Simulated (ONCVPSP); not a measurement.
# Pseudopotential generation for lutetium (Lu): ONCV, PBEsol, scalar-relativistic.

Input for ONCVPSP 4.0.1:

```
# ATOM AND REFERENCE CONFIGURATION
# atsym  z   nc   nv     iexc    psfile
  Lu 71.00    9    5  -116133      upf
#
#   n    l    f
    1    0    2.00
    2    0    2.00
    2    1    6.00
    3    0    2.00
    3    1    6.00
    3    2   10.00
    4    0    2.00
    4    1    6.00
    4    2   10.00
    4    3   13.50
    5    0    2.00
    5    1    6.00
    5    2    1.50
    6    0    2.00
#
# PSEUDOPOTENTIAL AND OPTIMIZATION
# lmax
    3
#
#   l,   rc,      ep,       ncon, nbas, qcut
    0    2.00    0.00    3    7    6.10
    1    1.85    0.00    3    6    8.50
    2    2.35    0.00    5    8    3.60
    3    1.15    0.00    3    7   15.40
#
# LOCAL POTENTIAL
# lloc, lpopt,  rc(5),   dvloc0
    4    2    1.05    0.00
#
# VANDERBILT-KLEINMAN-BYLANDER PROJECTORs
# l, nproj, debl
    0    2    3.20
    1    2    0.70
    2    2    1.50
    3    2    1.50
#
# MODEL CORE CHARGE
# icmod, fcfact, rcfact
    3    3.00    1.10
#
# LOG DERIVATIVE ANALYSIS
# epsh1, epsh2, depsh
   -4.00    5.00    0.02
#
# OUTPUT GRID
# rlmax, drl
    6.00    0.01
#
# TEST CONFIGURATIONS
# ncnf
    4
# nvcnf
#   n    l    f
    5
    4    3   14.00
    5    0    2.00
    5    1    6.00
    5    2    1.00
    6    0    2.00
#
    5
    4    3   14.00
    5    0    2.00
    5    1    6.00
    5    2    1.00
    6    0    1.00
#
    5
    4    3   14.00
    5    0    2.00
    5    1    6.00
    5    2    1.00
    6    0    0.00
#
    5
    4    3   14.00
    5    0    2.00
    5    1    6.00
    5    2    0.00
    6    0    0.00
#
```

Command:

```bash
oncvpsp.x < Lu.dat > Lu.out
```

Output (shortened: citation, most of the input echo, consistency checks and plot data are left out):

```
ONCVPSP  (Optimized Norm-Conservinng Vanderbilt PSeudopotential)
scalar-relativistic version 4.0.1

#   n    l    f        energy (Ha)
    1    0    2.00    -2.3235133E+03
    2    0    2.00    -3.9564948E+02
    2    1    6.00    -3.4810225E+02
    3    0    2.00    -8.9782929E+01
    3    1    6.00    -7.5517864E+01
    3    2   10.00    -5.8391119E+01
    4    0    2.00    -1.7984295E+01
    4    1    6.00    -1.3300421E+01
    4    2   10.00    -7.1935009E+00
    4    3   13.50    -4.8362177E-01
    5    0    2.00    -2.3214116E+00
    5    1    6.00    -1.2241982E+00
    5    2    1.50    -8.4719446E-02
    6    0    2.00    -1.7920930E-01

Reference configufation results
  iterations    36
  all-electron total energy (Ha)   -1.45587101D+04

Begin loop to  construct optimized pseudo wave functions
and semi-local pseudopoentials for all angular momenta

Calculating optimized projector #   1

 for l=   0

    Fraction of norm inside rc  0.969355
    Optimizing pswf for qcut=   6.10 a_B^-1,  ecut=  18.62 Ha
    Residual kinetic energy error=  1.37D-06 Ha

    Energy error per electron        Cutoff
         Ha          eV             Ha
         0.01000     0.27211        6.64
         0.00100     0.02721       11.71
         0.00010     0.00272       14.51
         0.00001     0.00027       16.61

Calculating optimized projector #   2

 for l=   0

    Fraction of norm inside rc  0.075598
    Optimizing pswf for qcut=   6.10 a_B^-1,  ecut=  18.62 Ha
    Residual kinetic energy error=  1.65D-06 Ha

    Energy error per electron        Cutoff
         Ha          eV             Ha
         0.01000     0.27211        3.62
         0.00100     0.02721       10.91
         0.00010     0.00272       14.34
         0.00001     0.00027       16.76

WARNING wellstate: negative energy specified for n= 6 l=  1
WARNING scattering state with energy  0.25000000
WARNING will be used for the first projector

   Wellstate for l =  1  n =  6
     eigenvalue =   0.2500
     asymptotic potential =   0.7500
     half-point radius =  3.8586

Calculating optimized projector #   1

 for l=   1

    Fraction of norm inside rc  0.846886
    Optimizing pswf for qcut=   8.51 a_B^-1,  ecut=  36.20 Ha
    Residual kinetic energy error=  6.79D-08 Ha

    Energy error per electron        Cutoff
         Ha          eV             Ha
         0.01000     0.27211       12.22
         0.00100     0.02721       20.17
         0.00010     0.00272       25.06
         0.00001     0.00027       28.78

Calculating optimized projector #   2

 for l=   1

    Fraction of norm inside rc  0.090951
    Optimizing pswf for qcut=   8.51 a_B^-1,  ecut=  36.20 Ha
    Residual kinetic energy error=  2.65D-08 Ha

    Energy error per electron        Cutoff
         Ha          eV             Ha
         0.01000     0.27211        6.77
         0.00100     0.02721       18.27
         0.00010     0.00272       24.09
         0.00001     0.00027       28.37

   Wellstate for l =  2  n =  7
     eigenvalue =   1.4153
     asymptotic potential =   1.9153
     half-point radius =  4.9692

Calculating optimized projector #   1

 for l=   2

    Fraction of norm inside rc  0.498867
    Optimizing pswf for qcut=   3.60 a_B^-1,  ecut=   6.47 Ha
    Residual kinetic energy error=  1.83D-02 Ha

    Energy error per electron        Cutoff
         Ha          eV             Ha
         0.01000     0.27211        7.34
         0.00100     0.02721       28.56
         0.00010     0.00272       37.44
         0.00001     0.00027       42.25

Calculating optimized projector #   2

 for l=   2

    Fraction of norm inside rc  0.135266
    Optimizing pswf for qcut=   3.60 a_B^-1,  ecut=   6.47 Ha
    Residual kinetic energy error=  4.18D-02 Ha

    Energy error per electron        Cutoff
         Ha          eV             Ha
         0.01000     0.27211        8.26
         0.00100     0.02721       12.42
         0.00010     0.00272       27.20
         0.00001     0.00027       46.98

   Wellstate for l =  3  n =  5
     eigenvalue =   1.0164
     asymptotic potential =   1.5164
     half-point radius =  3.4619

Calculating optimized projector #   1

 for l=   3

    Fraction of norm inside rc  0.884052
    Optimizing pswf for qcut=  15.40 a_B^-1,  ecut= 118.62 Ha
    Residual kinetic energy error=  6.58D-06 Ha

    Energy error per electron        Cutoff
         Ha          eV             Ha
         0.01000     0.27211       88.24
         0.00100     0.02721       99.52
         0.00010     0.00272      108.22
         0.00001     0.00027      117.66

Calculating optimized projector #   2

 for l=   3

    Fraction of norm inside rc  0.037284
    Optimizing pswf for qcut=  15.40 a_B^-1,  ecut= 118.62 Ha
    Residual kinetic energy error=  1.26D-06 Ha

    Energy error per electron        Cutoff
         Ha          eV             Ha
         0.01000     0.27211       75.51
         0.00100     0.02721       90.94
         0.00010     0.00272      102.45
         0.00001     0.00027      111.27

Construct Vanderbilt / Kleinmman-Bylander projectors

B matrix Hermiticity error, ll=   0
   1   2    2.2622E-04

  Orthonormal projector coefficients  7.9749E+00  1.6602E+00

B matrix Hermiticity error, ll=   1
   1   2    1.7810E-04

  Orthonormal projector coefficients  7.2470E+00  1.2490E+00

B matrix Hermiticity error, ll=   2
   1   2   -9.2054E-05

  Orthonormal projector coefficients -4.5101E+00  4.4718E+00

B matrix Hermiticity error, ll=   3
   1   2    3.0961E-04

  Orthonormal projector coefficients -2.8750E+01 -8.6791E+00

Model core correction analysis
  based on d2Exc/dn_idn_j

d2excae - all-electron derivatives

   -2.180854D-02   -1.180365D-02   -8.604951D-03   -2.511756D-03
   -9.582174D-04
   -1.180347D-02   -2.641455D-02   -2.314046D-02   -7.829522D-03
   -1.533441D-03
   -8.604815D-03   -2.314043D-02   -2.368783D-02   -1.158167D-02
   -2.903217D-03
   -2.511696D-03   -7.829491D-03   -1.158156D-02   -1.788074D-02
   -1.685609D-02
   -9.581724D-04   -1.533359D-03   -2.902923D-03   -1.685142D-02
   -2.566863D-02

d2excps - pseudofunction derivatives with no core correction

   -3.958138D-02   -2.066829D-02   -1.177285D-02   -2.524883D-03
   -1.601652D-03
   -2.066834D-02   -2.455681D-02   -2.161394D-02   -7.473681D-03
   -1.544669D-03
   -1.177278D-02   -2.161375D-02   -2.420844D-02   -1.192416D-02
   -2.821072D-03
   -2.524826D-03   -7.473606D-03   -1.192406D-02   -1.824486D-02
   -1.682796D-02
   -1.601624D-03   -1.544387D-03   -2.820777D-03   -1.682329D-02
   -2.566957D-02

rms 2nd derivative error    4.485357E-03

rmatch, rhocmatch    0.6227   75.9544

Teter function model core charge with specified parameters

d2excps - pseudofunction derivatives with core correction

   -3.415861D-02   -1.861932D-02   -1.139383D-02   -2.509228D-03
   -1.423725D-03
   -1.861931D-02   -2.288000D-02   -2.146178D-02   -7.470065D-03
   -1.396672D-03
   -1.139374D-02   -2.146161D-02   -2.419094D-02   -1.192494D-02
   -2.807297D-03
   -2.509171D-03   -7.469990D-03   -1.192484D-02   -1.824515D-02
   -1.682755D-02
   -1.423691D-03   -1.396582D-03   -2.807002D-03   -1.682288D-02
   -2.565655D-02

rms 2nd derivative error    3.349566E-03

Pseudoatom total energy -263.140996

Diagnostic tests using Vanderbilt-Kleinman-Bylander pseudopotentials
  1 or more projectors used as specified by nproj input data

   l    rcore       rmatch      e in        delta e   norm test  slope test

   0   2.0112737   2.0723403  -2.3214116   0.0000058   1.0001888   1.0001775
   0   2.0112737   2.0723403  -0.1792093   0.0000036   1.0000384   1.0000141

   1   1.8607902   1.9172879  -1.2241982  -0.0000033   1.0001243   1.0001322
   1   1.8607902   1.9172879   0.2500000   0.0000141   1.0002925   1.0002925

   2   2.3638322   2.4356033  -0.0847194  -0.0000002   1.0000351   1.0000293
   2   2.3638322   2.4356033   1.4152806   0.0000099   1.0001739   1.0001739

   3   1.1530787   1.1880887  -0.4836218  -0.0000227   1.0004085   1.0003993
   3   1.1530787   1.1880887   1.0163782   0.0000057   1.0006532   1.0006532

 Testing for bound ghosts
   n   l    E NL Schr. Eq   E Basis Diag.   E Cutoff

   1   0       -2.321406       -2.321399     47.20
   2   0       -0.179206       -0.150890     47.20

   2   1       -1.224202       -1.224136     44.91

   3   2       -0.084720       -0.080348     61.55

   4   3       -0.483644       -0.482437    223.19

 Testing for highly-localized positive-energy ghosts
       l    <radius>/rc     E Basis Diag.   E Cutoff

       0        0.980875        4.140676     47.20  WARNING - GHOST(+)

Test configuration 0

   n   l     f        eae           eps        diff
   1   0  2.0000-2323.51333631
   2   0  2.0000 -395.64947522
   2   1  6.0000 -348.10224812
   3   0  2.0000  -89.78292858
   3   1  6.0000  -75.51786379
   3   2 10.0000  -58.39111935
   4   0  2.0000  -17.98429473
   4   1  6.0000  -13.30042093
   4   2 10.0000   -7.19350086
   4   3 13.5000   -0.48362177   -0.48364450   -2.27D-05
   5   0  2.0000   -2.32141160   -2.32140580    5.80D-06
   5   1  6.0000   -1.22419822   -1.22420154   -3.32D-06
   5   2  1.5000   -0.08471945   -0.08471963   -1.87D-07
   6   0  2.0000   -0.17920930   -0.17920566    3.64D-06

    Total energies and differences
      AE_ref= -1.45587101D+04  AE_tst= -1.45587101D+04  dif=  0.00D+00
      PS_ref= -2.63140996D+02  PS_tst= -2.63140996D+02  dif= -4.79D-09
      PSP excitation error=  4.79D-09

Test configuration 1

   n   l     f        eae           eps        diff
   1   0  2.0000-2323.37821153
   2   0  2.0000 -395.50421633
   2   1  6.0000 -347.95844999
   3   0  2.0000  -89.62158821
   3   1  6.0000  -75.35679894
   3   2 10.0000  -58.23165170
   4   0  2.0000  -17.83003700
   4   1  6.0000  -13.14935638
   4   2 10.0000   -7.04716163
   4   3 14.0000   -0.35470226   -0.35708094   -2.38D-03
   5   0  2.0000   -2.24485892   -2.23393852    1.09D-02
   5   1  6.0000   -1.16418454   -1.16249339    1.69D-03
   5   2  1.0000   -0.06496523   -0.06593920   -9.74D-04
   6   0  2.0000   -0.17183639   -0.17121835    6.18D-04

    Total energies and differences
      AE_ref= -1.45587101D+04  AE_tst= -1.45588829D+04  dif= -1.73D-01
      PS_ref= -2.63140996D+02  PS_tst= -2.63313285D+02  dif= -1.72D-01
      PSP excitation error= -5.21D-04

Test configuration 2

   n   l     f        eae           eps        diff
   1   0  2.0000-2323.62724347
   2   0  2.0000 -395.75189771
   2   1  6.0000 -348.20620746
   3   0  2.0000  -89.86888019
   3   1  6.0000  -75.60409935
   3   2 10.0000  -58.47893326
   4   0  2.0000  -18.07745598
   4   1  6.0000  -13.39680415
   4   2 10.0000   -7.29459369
   4   3 14.0000   -0.60206808   -0.60564913   -3.58D-03
   5   0  2.0000   -2.49260225   -2.48204401    1.06D-02
   5   1  6.0000   -1.41190637   -1.41009779    1.81D-03
   5   2  1.0000   -0.29042168   -0.29148359   -1.06D-03
   6   0  1.0000   -0.37586691   -0.37506372    8.03D-04

    Total energies and differences
      AE_ref= -1.45587101D+04  AE_tst= -1.45586113D+04  dif=  9.88D-02
      PS_ref= -2.63140996D+02  PS_tst= -2.63042320D+02  dif=  9.87D-02
      PSP excitation error=  1.06D-04

Test configuration 3

   n   l     f        eae           eps        diff
   1   0  2.0000-2323.92213374
   2   0  2.0000 -396.04477677
   2   1  6.0000 -348.49921769
   3   0  2.0000  -90.16069655
   3   1  6.0000  -75.89593389
   3   2 10.0000  -58.77080778
   4   0  2.0000  -18.36963001
   4   1  6.0000  -13.68909105
   4   2 10.0000   -7.58696013
   4   3 14.0000   -0.89430801   -0.89954512   -5.24D-03
   5   0  2.0000   -2.78577317   -2.77540005    1.04D-02
   5   1  6.0000   -1.70358191   -1.70145991    2.12D-03
   5   2  1.0000   -0.55172754   -0.55273158   -1.00D-03

    Total energies and differences
      AE_ref= -1.45587101D+04  AE_tst= -1.45581254D+04  dif=  5.85D-01
      PS_ref= -2.63140996D+02  PS_tst= -2.62557229D+02  dif=  5.84D-01
      PSP excitation error=  8.99D-04

Test configuration 4

psatom: WARNING lschvkbb convergence error n,l,iter=   3   2   4
ea(ii),et,emin,emax -9.281675E-02 -1.020984E-01 -1.020984E-01 -1.020984E-01
run_config: WARNING for fully non-local PS atom, stg. 1
 WARNING no output for configuration 5
```

The run took about 4.3 s on one core of a shared server CPU.
